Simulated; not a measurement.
Species: the actinium ion Ac60+. Configuration: [Ar] 3d10 4s1.

Method: scalar-relativistic Kohn-Sham, BLYP, spin-polarised, spherical densities, finite nucleus; open shells are filled with parallel spins first (spin-orbit coupling, left out, can overturn this in heavy ions); Fermi nuclear charge, rms radius 5.6697 fm; computed with a radial shooting solver on a logarithmic mesh with Libxc functionals.

Energy parts (hartree):
| part | energy |
|---|---|
| total | -22646.3102 |
| kinetic | 26680.7712 |
| electron-nucleus | -52600.1031 |
| Hartree | 3578.6593 |
| exchange-correlation | -305.6376 |

Orbitals (lengths in bohr, moments of r in powers of bohr; r(max) is where P^2 peaks):
orbital  occ.  eigenvalue (hartree)  <1/r>       <r^4>      <r>    r(max)
1s up       1             -4067.219  115.7   2.332e-07  0.01433  0.008617
1s down     1             -4067.153  115.7   2.332e-07  0.01433  0.008617
2s up       1             -858.2672  27.31  0.00003210  0.06008   0.05074
2s down     1             -858.2262  27.31  0.00003210  0.06008   0.05074
2p up       3             -742.6077  23.21  0.00002818  0.05545   0.04294
2p down     3             -742.5682  23.21  0.00002818  0.05545   0.04295
3s up       1             -306.1447  10.30    0.001048   0.1523    0.1420
3s down     1             -306.0748  10.30    0.001046   0.1523    0.1420
3p up       3             -273.3513  9.149    0.001181   0.1547    0.1434
3p down     3             -273.2761  9.151    0.001179   0.1546    0.1434
3d up       5             -244.8340  8.521   0.0008674   0.1396    0.1164
3d down     5             -244.7686  8.523   0.0008652   0.1395    0.1164
4s up       1             -152.9452  5.117     0.01390   0.2986    0.2970
4s down     0             -152.6058  5.113     0.01401   0.2990    0.2969

The highest occupied level is 4s up at -4161.9 eV. The electron density at the nucleus is 5.298e+06 e/bohr^3 (large components only).

Timing: the calculation behind this took 0.14 s on one thread (processor not recorded).
